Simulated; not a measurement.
`CC(F)[BH][AlH2]` + `[NH2][AlH2]` → `[AlH2][NH][AlH2]` + `BC(C)F` at 400 K and 1 bar (cleavage of the Al–B bond).

Calculated with an electronic-structure code (gas phase, PBE0-D4/def2-TZVP geometries, no zero-point term in ΔE). CCSD(T)/CBS is the MP2 limit (def2-TZVPP, def2-QZVPP) plus CCSD(T) − MP2 in def2-TZVPP, frozen cores. This one scheme is used for every species. Each species was taken in one conformer, which may not be the lowest. Close contacts that the SMILES don't draw, and that count in the energies: Al···F 2.07 Å in `CC(F)[BH][AlH2]`.

```csv
species,CCSD(T)/CBS energy (Eh),H − E (kJ/mol),S (J/(mol·K))
`CC(F)[BH][AlH2]`,-446.86890,252.6,381.5
`[NH2][AlH2]`,-299.14566,122.0,272.0
`[AlH2][NH][AlH2]`,-541.78272,141.1,336.1
`BC(C)F`,-204.26990,230.0,326.9
```

H − E and S are ideal-gas, rigid-rotor, harmonic terms from PBE0-D4/def2-TZVP, for one conformer and one mirror image of each species. 1 Eh = 2625.50 kJ/mol, R = 8.31446 J/(mol·K).

Problem. By hand: ΔE, ΔH, ΔS and ΔG.

Solution. ΔE = (-541.78272) + (-204.26990) − (-446.86890) − (-299.14566) = -0.03806 Eh = -99.9 kJ/mol. Δ(H − E) = 141.1 + 230.0 − 252.6 − 122.0 = -3.5, so ΔH = -103.4 kJ/mol. ΔS = 336.1 + 326.9 − 381.5 − 272.0 = 9.5 J/(mol·K). ΔG = -103.4 − 400 × (9.5)/1000 = -107.2 kJ/mol.

Problem. By hand: the equilibrium constant, and the temperature at which ΔG would vanish if ΔH and ΔS stayed fixed.

Solution. log₁₀ K = −ΔG/(RT ln 10) = 14.0. ΔH and −TΔS have one sign here, so there is no such temperature.

The number of gas molecules stays the same, so ΔS is small and ΔH decides. A doubt of 5 kJ/mol in ΔE shifts log₁₀ K by 0.7 here. Other conformers and mirror images would add mixing entropy, several J/(mol·K) or more a flexible species. These are equilibria of isolated gas molecules and say nothing of rates. Largest T1 diagnostic: 0.012 (customary marks: 0.02 for closed shells, 0.045 for open ones).

ΔS is within the doubt of such terms, so its sign, and with it that verdict, could turn.

Wall-clock times of runs on species here (6 to 12 atoms): PBE0-D4/def2-TZVPP single point (4 runs), 1.5 to 3.6 s each; PBE0-D4/def2-TZVP relaxation (4 runs), 10 to 32 s each; CCSD(T)/def2-TZVPP single point (4 runs), 8 s to 2.2 min each; PBE0-D4/def2-TZVP vibrational analysis (4 runs), 46 s to 3.3 min each. They ran on 2 to 4 threads of various AMD EPYC, Arm Neoverse and Intel Xeon processors (where recorded). Some hosts were shared with other jobs. The program was a development build.
